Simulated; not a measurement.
The numbers below are computed, except where a source is named.
Problem. Successive ionisation energies (eV) of one element, from differences of total energies of ions in their ground configurations, starting at charge 22: 622.30, 658.29, 688.33, 718.30, 848.56, 884.26, 1026.4, 1083.4, 1141.5, 1200.6, 1260.7, 1321.8, 1383.9, 1462.4, 1527.4, 1593.4, 1660.3, 1728.1, 1796.8, 1866.4, 2226.5, 2292.2. Code: a radial shooting solver on a logarithmic mesh with Libxc functionals. Model: scalar-relativistic Kohn-Sham, BLYP, spin-polarised, spherical densities, finite nucleus; open shells are filled with parallel spins first (spin-orbit coupling, left out, can overturn this in heavy ions); Fermi nuclear charge, rms radius 5.7211 fm. Which element is it?

Solution. Radium (Z = 88). The first species listed is Ra22+ in [Kr] 4d10 4f14 5s2 5p4, the last Ra43+ in [Kr] 4d9.

Timing: 23 timed runs behind this took 0.2 to 0.29 s of wall time each (median 0.23 s), on one thread (processor not recorded).
